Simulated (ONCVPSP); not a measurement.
Building the ONCV potential for arsenic (As) (PBEsol, fully relativistic).

ONCVPSP 4.0.1 input, shortened (lines: element, Z, core and valence counts, functional; n l f; lmax; l rc ep ncon nbas qcut; lloc lpopt rc5 dvloc0; l nproj debl; icmod fcfact rcfact), PBEsol, fully relativistic:

```
  As 33.00    5    3  -116133      upf
    1    0    2.00
    2    0    2.00
    2    1    6.00
    3    0    2.00
    3    1    6.00
    3    2   10.00
    4    0    2.00
    4    1    3.00
    2
    0    1.45    0.00    5    8    4.50
    1    1.60    0.00    4    8    5.50
    2    0.65    0.00    4    9   19.70
    2    5    0.65    0.00
    0    2    0.60
    1    2    1.10
    2    0    3.90
    3    2.25    1.55
```

Open shells are filled in proportion to 2j + 1.

All-electron outer shells of the reference configuration (PBEsol, scalar-relativistic, ld1.x):

```tsv
shell	level (eV)	outermost node (bohr)	outermost maximum (bohr)
3s	-189.91	0.25	0.52
3p	-133.47	0.22	0.52
3d	-40.64	–	0.47
4s	-14.50	0.73	1.61
4p	-5.20	0.78	1.97
```

Question: Estimate the cutoffs (Ha) at which the residual kinetic energy of the hardest occupied pseudo-wave falls to 1 and 0.1 mHa per electron.

Answer: 182 Ha and 469 Ha.

Question: Does the potential have ghost states?

Answer: Ghosts flagged at negative energy: s at -159.3 eV, p3/2 at -228.0 eV, p1/2 at -234.3 eV; GHOST(+) flagged for s at 235.9 eV. A true bound ghost makes a file unfit for plane-wave use.

Question: Which valence shell sets the plane-wave cutoff?

Answer: 3d: 182 Ha for 1 mHa per electron, against 57 Ha for 4s.

Question: Tests: 3d10 4s2 4p2; 3d10 4s2 4p1; 3d10 4s2 4p0; 3d10 4s2 4p2.5. Which has the largest error in its energy relative to the reference configuration, and how large is it?

Answer: 3d10 4s2 4p0, with -4.8 meV (all-electron minus pseudo) on +54.84 eV.

Time and hardware: the ONCVPSP run behind this took 4.8 s of wall time on one thread (processor not recorded).
